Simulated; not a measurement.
Initial-state core-level shifts of the radium ion Ra+ when its valence configuration changes from [Rn] 7s1. Method: scalar-relativistic Kohn-Sham, BLYP, spin-polarised, spherical densities, point nucleus; open shells are filled with parallel spins first (spin-orbit coupling, left out, can overturn this in heavy ions); computed with a radial shooting solver on a logarithmic mesh with Libxc functionals. Shifts are changes of the shell-averaged eigenvalues in eV (positive: less bound).

7s0.5 7p0.5: 2s -0.671; 2p -0.671; 4s -0.673; 5s -0.670
6d1: 2s +0.964; 2p +0.963; 4s +0.953; 5s +0.954
7p1: 2s -1.327; 2p -1.326; 4s -1.330; 5s -1.324
5f0.5 7s0.5: 2s +0.477; 2p +0.473; 4s +0.523; 5s +0.542

Run times: 5 timed runs behind this took 0.32 to 0.38 s of wall time each (median 0.33 s), on one thread (processor not recorded).
